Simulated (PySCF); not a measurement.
Cost against size for one kind of job: GIAO PBE0/pcSseg-1 NMR shielding, non-relativistic, gas phase (PySCF); work: shieldings, ring-centre shieldings, charges and field gradients. Hardware: one thread of an Intel Xeon at 2.70 GHz, shared host. Other jobs ran on the host; a repeat could differ by tens of per cent or more. Peak memory is the resident size of the whole Python process, interpreter and libraries included.

| species (SMILES) | atoms | electrons | basis functions | SCF cycles | wall time | peak memory |
| --- | --- | --- | --- | --- | --- | --- |
| N#C[SiH]1SCCS1 | 12 | 76 | 165 | 14 | ? | ? |
| CCC1=C[SiH2]C=CO1 | 18 | 68 | 193 | 14 | 54 s | 0.85 GiB |
| C#C[C@@H]1CC[SiH2][C@H]1Br | 17 | 94 | 212 | 12 | ? | ? |
| C#C[C@@H]1CCC[Si@H]1Br | 17 | 94 | 212 | 12 | 63 s | 0.88 GiB |
| FCC1=C(CBr)CCC1 | 19 | 96 | 227 | 12 | ? | ? |

**Question.** Estimate the withheld figures.

**Answer.** `N#C[SiH]1SCCS1`: 34 s, 0.74 GiB; `C#C[C@@H]1CC[SiH2][C@H]1Br`: 82 s, 1.1 GiB; `FCC1=C(CBr)CCC1`: 1.7 min, 0.97 GiB.

**Question.** Which species took longest, and how many times the shortest run?

**Answer.** `FCC1=C(CBr)CCC1`, at 1.7 min: about 3 times the shortest (34 s).
